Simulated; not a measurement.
Values are calculated unless marked as measured or tabulated.
Sm2+, 60 electrons, occupied as [Xe] 4f6. Code: a radial shooting solver on a logarithmic mesh with Libxc functionals. Model: Dirac Kohn-Sham, BLYP, spin-unpolarised, spherical densities, point nucleus; open shells are shared between the two j in proportion to 2j + 1; speed of light set to 205.554 atomic units (1.5 times the physical value, a model run).

Normalised radial functions P(r) = r R(r) (large component), r in bohr:

r	5p1/2	4f7/2
0.001228	0.0015	0.0000
0.001418	0.0019	0.0000
0.001624	0.0023	0.0000
0.001876	0.0029	0.0000
0.002149	0.0035	0.0000
0.002482	0.0044	0.0000
0.002843	0.0055	0.0000
0.003284	0.0069	0.0000
0.003762	0.0085	0.0000
0.004345	0.0108	0.0000
0.004978	0.0134	0.0000
0.005749	0.0169	0.0000
0.006587	0.0210	0.0000
0.007607	0.0265	0.0000
0.008715	0.0328	0.0000
0.01006	0.0409	0.0000
0.01153	0.0503	0.0000
0.01332	0.0621	0.0001
0.01526	0.0753	0.0001
0.01762	0.0915	0.0002
0.02019	0.1087	0.0003
0.02331	0.1288	0.0005
0.02671	0.1488	0.0008
0.03085	0.1699	0.0014
0.03534	0.1881	0.0023
0.04081	0.2030	0.0037
0.04676	0.2103	0.0059
0.054	0.2069	0.0095
0.06187	0.1899	0.0148
0.07145	0.1538	0.0232
0.08186	0.1010	0.0349
0.09454	0.0262	0.0531
0.1083	-0.0580	0.0774
0.1251	-0.1521	0.1130
0.1433	-0.2324	0.1582
0.1655	-0.2908	0.2205
0.1896	-0.3041	0.2944
0.219	-0.2604	0.3886
0.2509	-0.1609	0.4909
0.2898	-0.0046	0.6089
0.332	0.1667	0.7225
0.3834	0.3337	0.8355
0.4392	0.4373	0.9258
0.5073	0.4532	0.9931
0.5812	0.3630	1.0223
0.6712	0.1651	1.0145
0.769	-0.0875	0.9730
0.8881	-0.3759	0.8995
1.017	-0.6201	0.8102
1.175	-0.8071	0.7037
1.346	-0.8936	0.5991
1.555	-0.8862	0.4905
1.781	-0.8006	0.3945
2.057	-0.6559	0.3035
2.357	-0.4989	0.2295
2.722	-0.3404	0.1646
3.118	-0.2161	0.1155
3.601	-0.1198	0.0754
4.126	-0.0609	0.0472
4.765	-0.0257	0.0264
5.459	-0.0097	0.0139

5p1/2: eigenvalue -36.708 eV, 3 radial nodes at r = 0.0988, 0.291, 0.735 bohr, <r> = 1.65 bohr, 90 % of the charge inside 2.41 bohr. 4f7/2: eigenvalue -17.007 eV, 0 radial nodes, <r> = 0.965 bohr, 90 % of the charge inside 1.69 bohr.

Cost: the run behind this needed 0.18 s of wall time on one thread (processor not recorded).
